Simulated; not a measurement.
Correlation energies from several functionals, in hartree. Species: Ne3+ [He] 2s2 2p3; As3+ [Ar] 3d10 4s2; Bh [Rn] 5f14 6d5 7s2; P [Ne] 3s2 3p3. All-electron calculation, non-relativistic Kohn-Sham, PBE, spin-polarised, spherical densities, point nucleus. Program: a radial shooting solver on a logarithmic mesh with Libxc functionals. Every spin shell is full or empty, so the densities are truly spherical. Functionals are evaluated on that one density, not self-consistently.

[
 {"functional": "PW92", "Ne3+": "-0.51019", "As3+": "-2.8167", "Bh": "-11.543", "P": "-1.1127"},
 {"functional": "VWN5", "Ne3+": "-0.51313", "As3+": "-2.8299", "Bh": "-11.588", "P": "-1.1184"},
 {"functional": "PZ", "Ne3+": "-0.50126", "As3+": "-2.8135", "Bh": "-11.554", "P": "-1.1079"},
 {"functional": "Wigner", "Ne3+": "-0.28115", "As3+": "-1.6101", "Bh": "-5.7123", "P": "-0.68831"},
 {"functional": "PBE", "Ne3+": "-0.19919", "As3+": "-1.4765", "Bh": "-6.9788", "P": "-0.52490"},
 {"functional": "LYP", "Ne3+": "-0.22702", "As3+": "-1.4967", "Bh": "-5.9078", "P": "-0.56727"},
 {"functional": "PW91", "Ne3+": "-0.22531", "As3+": "-1.6085", "Bh": "-7.4601", "P": "-0.57626"},
 {"functional": "AM05", "Ne3+": "-0.45631", "As3+": "-2.5990", "Bh": "-10.947", "P": "-1.0070"},
 {"functional": "TPSS", "Ne3+": "-0.20467", "As3+": "-1.4806", "Bh": "-6.9725", "P": "-0.53001"},
 {"functional": "revTPSS", "Ne3+": "-0.21162", "As3+": "-1.5019", "Bh": "-7.0227", "P": "-0.54490"},
 {"functional": "SCAN", "Ne3+": "-0.20124", "As3+": "-1.4889", "Bh": "-7.0509", "P": "-0.52345"},
 {"functional": "r2SCAN", "Ne3+": "-0.20269", "As3+": "-1.4996", "Bh": "-7.0528", "P": "-0.52818"},
 {"functional": "B95", "Ne3+": "-0.23409", "As3+": "-1.7979", "Bh": "-8.7275", "P": "-0.60086"},
 {"functional": "Tao-Mo", "Ne3+": "-0.17266", "As3+": "-1.4122", "Bh": "-6.8544", "P": "-0.47855"}
]

Cost: 4 timed runs behind this took 0.15 to 0.52 s of wall time each, on one thread of Arm Neoverse N1. The hosts were shared with other jobs.
